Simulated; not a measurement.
`C/C=N\[SiH2]C` + `[OH][Zn][O][SiH3]` → `C[O][Zn][O][SiH3]` + `C/C=N\[SiH3]`  (substitution at a C–Si bond)

Calculated with an electronic-structure code (gas phase, PBE0-D4/def2-TZVP geometries, no zero-point term in ΔE). CBS: MP2 limit from def2 TZ/QZ plus the TZ coupled-cluster correction, frozen cores. Double bonds are as drawn, so ΔE can hold a change between cis and trans. Functionals use def2-TZVPP. B3LYP here is the variant with VWN-RPA as its local correlation; programs differ in this. HSE06 is defined as in plane-wave codes. Scalar relativity is left out up to krypton. Each species was taken in one conformer, which may not be the lowest.

`C/C=N\[SiH2]C`:

Z-matrix (Å, degrees):
```
C
C 1 1.496
H 1 1.095 2 109.5
H 1 1.095 2 109.8 3 -116.4
H 1 1.090 2 112.4 3 121.6
N 2 1.258 1 128.6 3 -120.0
H 2 1.102 1 113.7 3 59.7
Si 6 1.733 2 132.9 1 -0.6
C 8 1.863 6 107.8 2 -126.9
H 8 1.487 6 106.1 2 114.1
H 8 1.498 6 115.6 2 -4.8
H 9 1.093 8 110.7 6 64.3
H 9 1.092 8 110.5 6 -55.6
H 9 1.093 8 110.6 6 -175.9
```

`[OH][Zn][O][SiH3]`:

```xyz
8

O    -2.025    2.142    1.385
Zn   -0.786    1.206    0.551
O     0.565    0.397   -0.223
Si    1.147   -1.067   -0.611
H    -2.926    1.946    1.124
H     2.497   -0.913   -1.215
H     1.261   -1.950    0.586
H     0.267   -1.760   -1.596
```

`C[O][Zn][O][SiH3]`:

Cartesian coordinates in Å:
```
C -2.728 0.564 -0.751
O -2.054 0.336 0.458
Zn -0.311 0.200 0.655
O 1.396 0.089 1.045
Si 2.787 -0.601 0.573
H -2.564 -0.235 -1.486
H -2.450 1.516 -1.220
H -3.802 0.602 -0.543
H 3.789 -0.487 1.665
H 3.335 0.063 -0.644
H 2.603 -2.047 0.248
```

`C/C=N\[SiH3]`:

Z-matrix (Å, degrees):
```
C
C 1 1.495
H 1 1.095 2 109.6
H 1 1.095 2 109.6 3 116.4
H 1 1.090 2 112.5 3 -121.8
N 2 1.258 1 128.7 3 121.7
H 2 1.101 1 113.8 3 -58.3
Si 6 1.729 2 132.5 1 0.0
H 8 1.484 6 107.0 2 -121.3
H 8 1.495 6 116.9 2 -0.0
H 8 1.484 6 107.1 2 121.2
```

Q: Is it downhill or uphill in electronic energy at CCSD(T)/CBS, and by how much? (An estimate is asked.)

A: the program gave: Uphill: ΔE = +115.5 kJ/mol.

Q: What do these levels give: PBE-D4, B97M-V, r2SCANh-D4, r2SCAN0-D4, PBE, revPBE, BLYP, B3LYP, r2SCAN0, HSE06, CCSD/def2-SVP, HF/CBS(def2)? (Estimate.)

A: the program gave: PBE-D4 109.9, B97M-V 112.4, r2SCANh-D4 113.2, r2SCAN0-D4 113.9, PBE 108.2, revPBE 106.2, BLYP 100.0, B3LYP 102.9, r2SCAN0 113.3, HSE06 110.3, CCSD/def2-SVP 81.6, HF/CBS(def2) 95.2 kJ/mol.

Largest T1 diagnostic among the species: 0.016.

Leaving LDA and LC-ωPBE aside and taking each functional with its dispersion term where it has one, the values, not all of them listed here, spread over 11.5 kJ/mol, from BLYP-D4 to PBE-QIDH. LDA lies +3.3 kJ/mol from PBE without D4. From BLYP to BHLYP (50 % exact exchange), in def2-TZVPP and without D4, ΔE moves by +3.6 kJ/mol.

Wall times of runs on species here (8 to 14 atoms): BLYP-D4/def2-TZVPP single point (4 runs), 1.3 to 2.6 s each on 2 to 4 threads, plus one NVIDIA H100 GPU for one of the runs; LC-wPBE/def2-TZVPP single point (4 runs), 1.6 to 3.4 s each on 2 to 4 threads, plus one NVIDIA H100 GPU for one of the runs; r2SCANh-D4/def2-TZVPP single point (4 runs), 2.5 to 6.5 s each on 2 to 4 threads, plus one NVIDIA H100 GPU for one of the runs; CCSD(T)/def2-SVP single point (2 runs), 3.5 to 9 s each on 2 to 4 threads; PBE0-D4/def2-TZVP relaxation (4 runs), 28 to 97 s each on 2 to 4 threads, plus one NVIDIA H100 GPU for one of the runs; CCSD(T)/def2-TZVPP single point (2 runs), 3.3 to 5.1 min each on 2 to 4 threads. They ran on various AMD EPYC, Arm Neoverse and Intel Xeon processors. The hosts and some GPUs were shared, so the times are rough. The program was a development build.
